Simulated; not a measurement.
Neutral thulium, 69 electrons, occupied as [Kr] 4d10 4f13 5s2 5p5 6s2 5d1 (not the ground configuration).

Calculated with a radial shooting solver on a logarithmic mesh with Libxc functionals: Dirac Kohn-Sham, PBE, spin-unpolarised, spherical densities, finite nucleus; open shells are shared between the two j in proportion to 2j + 1; Fermi nuclear charge, rms radius 5.2256 fm.

Energy parts (Ry):
total: -27159.3724
kinetic: 30065.7980
electron-nucleus: -67300.2949
Hartree: 10648.5243
exchange-correlation: -573.3998

Orbitals (lengths in bohr, moments of r in powers of bohr; r(max) is where P^2 peaks):
| orbital | occ. | eigenvalue (Ry) | <r> | r(max) |
|---|---|---|---|---|
| 1s1/2 | 2 | -4351.629 | 0.02001 | 0.01261 |
| 2s1/2 | 2 | -733.9935 | 0.08430 | 0.07207 |
| 2p1/2 | 2 | -699.7111 | 0.07008 | 0.05403 |
| 2p3/2 | 4 | -627.6673 | 0.07746 | 0.06035 |
| 3s1/2 | 2 | -165.1323 | 0.2205 | 0.2035 |
| 3p1/2 | 2 | -150.0261 | 0.2103 | 0.1912 |
| 3p3/2 | 4 | -134.8127 | 0.2241 | 0.2043 |
| 3d3/2 | 4 | -109.0121 | 0.1973 | 0.1611 |
| 3d5/2 | 6 | -105.6870 | 0.2016 | 0.1648 |
| 4s1/2 | 2 | -32.72463 | 0.4979 | 0.4648 |
| 4p1/2 | 2 | -26.64686 | 0.5063 | 0.4666 |
| 4p3/2 | 4 | -23.21678 | 0.5383 | 0.4946 |
| 4d3/2 | 4 | -13.21248 | 0.5654 | 0.4964 |
| 4d5/2 | 6 | -12.58878 | 0.5767 | 0.5054 |
| 5s1/2 | 2 | -4.15117 | 1.224 | 1.090 |
| 5p1/2 | 1.66667 | -2.49527 | 1.377 | 1.188 |
| 5p3/2 | 3.33333 | -2.06230 | 1.487 | 1.274 |
| 4f5/2 | 5.57143 | -0.52051 | 0.7822 | 0.4935 |
| 4f7/2 | 7.42857 | -0.43176 | 0.8015 | 0.4990 |
| 6s1/2 | 2 | -0.33182 | 3.745 | 3.166 |
| 5d3/2 | 0.4 | -0.15679 | 2.844 | 1.866 |
| 5d5/2 | 0.6 | -0.13548 | 2.995 | 1.938 |

The highest occupied level is 5d5/2 at -1.843 eV. The electron density at the nucleus is 9.497e+05 e/bohr^3. The density falls to 0.001 e/bohr^3 at r = 5.12 bohr.

Cost: the run behind this took 0.33 s of wall time on one thread (processor not recorded).
